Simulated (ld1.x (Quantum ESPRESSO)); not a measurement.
**Varying the TM potential for Au (Z = 79)**

Base potential:

| Item | Value |
| --- | --- |
| Element | Au |
| Generator | ld1.x (Quantum ESPRESSO) 7.5 |
| Type | norm-conserving Troullier–Martins (Kleinman–Bylander form) |
| Functional | PBEsol |
| Relativity | scalar-relativistic |
| Frozen core | [Kr] 4d10 4f14 |
| Valence charge | 19 |
| Reference configuration | 5s2 5p6 5d10 6s1 6p0 |
| Partial waves | 5p (bound): rc 1.55 bohr; 5d (bound): rc 1.80 bohr; 5s (bound): rc 1.65 bohr |
| Local potential | the s channel |
| Core correction | none |

Occupied shells without a wave of their own: 6s. They enter only through the test configuration that unscreens the potential.

All-electron outer shells of the reference configuration (PBEsol, scalar-relativistic, ld1.x):

| shell | level (eV) | outermost node (bohr) | outermost maximum (bohr) |
| --- | --- | --- | --- |
| 4d | -325.75 | 0.20 | 0.41 |
| 5s | -108.44 | 0.48 | 0.84 |
| 4f | -81.19 | – | 0.37 |
| 5p | -59.80 | 0.52 | 0.96 |
| 5d | -6.90 | 0.56 | 1.21 |
| 6s | -5.80 | 1.11 | 2.32 |
| 6p | -0.70 | 1.32 | 3.55 |

Cutoffs, loose and tight: the cutoffs (Ry, on a coarse ladder) from which the occupation-weighted sum of valence levels, in a spherical-Bessel basis at the reference potential, stays within 10 and 1 mRy of its value at 400 Ry. They do not see the model core or the augmentation charge, which bear on the density cutoff. Test errors are all-electron minus pseudo excitation energies from the reference, over the configurations 5s2 5p6 5d10 6s0 6p0; 5s2 5p6 5d9 6s0 6p0; 5s2 5p6 5d8 6s0 6p0; 5s2 5p6 5d7 6s0 6p0; 5s2 5p6 5d10 6s0 6p1; 5s2 5p6 5d10 6s0.5 6p0; 5s2 5p6 5d9 6s2 6p0. A dash means not determined; rows that change the core or the reference have their own tests. The largest error is taken over the tests solved by every variant that gives reliable tests at all: 5s2 5p6 5d10 6s0 6p0; 5s2 5p6 5d10 6s0 6p1; 5s2 5p6 5d7 6s0 6p0; 5s2 5p6 5d8 6s0 6p0; 5s2 5p6 5d9 6s0 6p0; 5s2 5p6 5d9 6s2 6p0.

Cutoffs are not given where the Bessel-basis levels miss the radial ones by over 6 mRy, ghosts where they miss by over 20 mRy; a channel whose overlap is not positive is not tested.

| change | outcome | cutoff, loose | cutoff, tight | bound ghosts | largest test error (meV) |
| --- | --- | --- | --- | --- | --- |
| base | generated, misses its reference levels by 12.19 eV | – | – | not determined | -9236 |
| all radii scaled by about 0.87 (s 1.44, p 1.34, d 1.56 bohr) | generated, misses its reference levels by 2.08 eV | 110 Ry | 140 Ry | none | -5680 |
| all radii scaled by about 1.11 (s 1.82, p 1.72, d 2.00 bohr) | failed: run_pseudo: Errors in PS-KS equation | – | – | – | – |
| all radii scaled by about 1.24 (s 2.04, p 1.92, d 2.22 bohr) | failed: run_pseudo: Errors in PS-KS equation | – | – | – | – |
| all radii scaled by about 1.37 (s 2.26, p 2.12, d 2.46 bohr) | failed: the pseudo-atom did not reach self-consistency | – | – | – | – |

Question: What comes out with this change to the base: all radii scaled by about 0.77 (s 1.26, p 1.20, d 1.38 bohr)?

Answer: outcome: generated, misses its reference levels by 0.76 eV; cutoff, loose: 140 Ry; cutoff, tight: 200 Ry; bound ghosts: none; largest test error (meV): -2161.

Reading the sweep of the scale of all radii (base = 1) (base included, trends over the rows without a ghost): The generation fails at 1.11, 1.24, 1.37.

Run times: 6 timed runs behind this (3 unconverged or failed) lasted 0.74 to 5.9 s of wall time each (median 3.3 s), on one thread (processor not recorded).
